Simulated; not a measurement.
Reactions of `[OH][W]([OH])([Cl])([Cl])([Cl])[Cl]`.

Isolated molecules relaxed with PBE0-D4/def2-TZVP; ΔE leaves out vibrations. CCSD(T)/CBS adds triple-zeta CCSD(T) − MP2 to the extrapolated MP2 energy (def2 sets, frozen cores). This one scheme is used for every species. DFT in def2-TZVPP. B3LYP here is the variant with VWN-RPA as its local correlation; programs differ in this. Elements past krypton have def2 core potentials. For W outer-core shells are correlated without core-valence functions, which leaves a few kJ/mol of doubt a bond. Each species was taken in one conformer, which may not be the lowest.

| reaction | CCSD(T)/CBS(def2) (kcal/mol) |
| --- | --- |
| `[OH][W]([OH])([Cl])([Cl])([Cl])[Cl]` + H₂O → `[OH][W]([OH])([OH])([Cl])([Cl])[Cl]` + HCl | -0.3 |
| `[OH][W]([OH])([Cl])([Cl])([Cl])[Cl]` + HCl → `[OH][W]([Cl])([Cl])([Cl])([Cl])[Cl]` + H₂O | 4.2 |
| `[OH][W]([OH])([Cl])([Cl])([Cl])[Cl]` + `CB(F)O[SiH3]` → `[OH][W]([OH])([F])([Cl])([Cl])[Cl]` + `CB(Cl)O[SiH3]` | ? |
| `[OH][W]([OH])([Cl])([Cl])([Cl])[Cl]` + H–F → `[OH][W]([OH])([F])([Cl])([Cl])[Cl]` + HCl | -1.6 |

Q: Fill in the missing values. (An estimate is asked.)

A: The calculation gave: `[OH][W]([OH])([Cl])([Cl])([Cl])[Cl]` + `CB(F)O[SiH3]` → `[OH][W]([OH])([F])([Cl])([Cl])[Cl]` + `CB(Cl)O[SiH3]`: +10.5 kcal/mol.

Largest T1 diagnostic: 0.023, for `[OH][W]([Cl])([Cl])([Cl])([Cl])[Cl]`.

Wall-clock times of runs on species here: PBE0-D4/def2-TZVP vibrational analysis (8 runs), 0.8 s to 3.7 min each. They ran on 2 to 4 threads of AMD EPYC 7R13 or Arm Neoverse V1 (where recorded), plus one NVIDIA H100 GPU for 3 of the runs. Some shared hosts and GPUs; development build.
